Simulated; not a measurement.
All-electron atom: Cm2+ in [Rn] 5f6.5 6d1.5 (fractional occupations, a model configuration). All-electron calculation, scalar-relativistic Kohn-Sham, BLYP, spin-unpolarised, spherical densities, point nucleus. Program: a radial shooting solver on a logarithmic mesh with Libxc functionals.

Unscreened Slater integrals over Kohn-Sham orbitals (cm^-1).

F0(6d,6d): 77230
F2(6d,6d): 40901
F4(6d,6d): 27154
F0(6d,5f): 95660
F2(6d,5f): 30768
F4(6d,5f): 16207
G1(6d,5f): 17209
G3(6d,5f): 12961
G5(6d,5f): 9779.3
F0(6d,6p): 90786
F2(6d,6p): 42289
G1(6d,6p): 45355
G3(6d,6p): 28392
F0(6d,6s): 94668
G2(6d,6s): 21265
F0(5f,5f): 167640
F2(5f,5f): 82921
F4(5f,5f): 53991
F6(5f,5f): 39581
F0(5f,6p): 134210
F2(5f,6p): 59645
G2(5f,6p): 39545
G4(5f,6p): 29145
F0(5f,6s): 154860
G3(5f,6s): 49008
F0(6p,6p): 119190
F2(6p,6p): 65154
F0(6p,6s): 130560
G1(6p,6s): 80448
F0(6s,6s): 147680

Derived for the open shells (J is the average intra-shell exchange parameter used in DFT+U). 5f: F4/F2 = 0.651, F6/F2 = 0.477, J = (286 F2 + 195 F4 + 250 F6)/6435 = 6859 cm^-1. 6d: Racah B = F2/49 - 5 F4/441 = 526.8 cm^-1, C = 35 F4/441 = 2155 cm^-1, C/B = 4.09, F4/F2 = 0.664, J = (F2 + F4)/14 = 4861 cm^-1.

The run behind this took 0.32 s on one thread (processor not recorded).
